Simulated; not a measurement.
All-electron atom: Pa28+ in [Kr] 4d10 4f14 5s2 5p1. Method: scalar-relativistic Kohn-Sham, PBE, spin-unpolarised, spherical densities, point nucleus; computed with a radial shooting solver on a logarithmic mesh with Libxc functionals.

X-ray form factor f0, the Fourier transform of the density (f0(0) = 63):

sin(theta)/lambda (1/angstrom),f0 (electrons)
0.05,62.883
0.1,62.533
0.15,61.958
0.2,61.169
0.25,60.180
0.3,59.010
0.4,56.211
0.5,52.952
0.6,49.420
0.8,42.184
1,35.493
1.25,28.586
1.5,23.419
2,17.213

Timing: the calculation behind this took 0.14 s (wall time) on one thread (processor not recorded).
